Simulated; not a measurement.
All-electron atom: Pa XIV in [Xe] 4f14 5d10.

Calculated with a radial shooting solver on a logarithmic mesh with Libxc functionals: scalar-relativistic Kohn-Sham, LDA (Slater exchange, Perdew-Wang correlation), spin-polarised, spherical densities, point nucleus.

Energy parts (eV):
| part | energy |
|---|---|
| total | -738762.45 |
| kinetic | 865923.78 |
| electron-nucleus | -1852194.00 |
| Hartree | 259535.64 |
| exchange-correlation | -12027.86 |

Orbitals (lengths in bohr, moments of r in powers of bohr; r(90%) holds 90 % of the orbital's charge):
orbital,occ.,eigenvalue (eV),<1/r>,r(90%),<r>,<r^2>
1s,2,-113175.2,120.6,0.0256,0.01387,0.0002697
2s,2,-21238.31,28.39,0.0909,0.05825,0.004037
2p,6,-17739.82,23.81,0.0885,0.05414,0.003593
3s,2,-5492.273,10.47,0.221,0.1503,0.02587
3p,6,-4518.934,9.178,0.231,0.1543,0.02764
3d,10,-3661.754,8.529,0.217,0.1403,0.02299
4s,2,-1537.424,4.567,0.466,0.3258,0.1197
4p,6,-1219.189,4.025,0.506,0.3506,0.1395
4d,10,-894.8796,3.637,0.538,0.3639,0.1524
4f,14,-549.3009,3.295,0.560,0.3611,0.1528
5s,2,-490.4746,2.068,0.953,0.6761,0.5103
5p,6,-390.9077,1.797,1.07,0.7561,0.6399
5d,10,-283.8430,1.521,1.25,0.8684,0.8498
6s,0,-217.0317,1.027,1.81,1.310,1.900
6p,0,-183.3090,0.9087,2.04,1.467,2.387

The highest occupied level is 5d at -283.84 eV. For comparison, the ionisation energy in NIST's Atomic Spectra Database is 292 eV (theoretical). In exact Kohn-Sham theory the highest level is minus the ionisation energy, but local and semilocal functionals leave it too shallow, through self-interaction and a potential that decays too fast; potentials with the right tail come closer. The density falls to 0.001 e/bohr^3 at r = 2.07 bohr. Summed over all electrons, <r^2> = 18.57 bohr^2, which gives a Langevin (diamagnetic) susceptibility term of -14.7 x 10^-6 cm^3/mol.

Run on one thread of a shared host, so times are rough (AMD EPYC 7R43 64-Core Processor): 0.3 s of CPU time, 0.3 s wall, 15 iterations on 2476 mesh points.

Beside tabulated values, note that scalar-relativistic runs lack spin-orbit coupling.
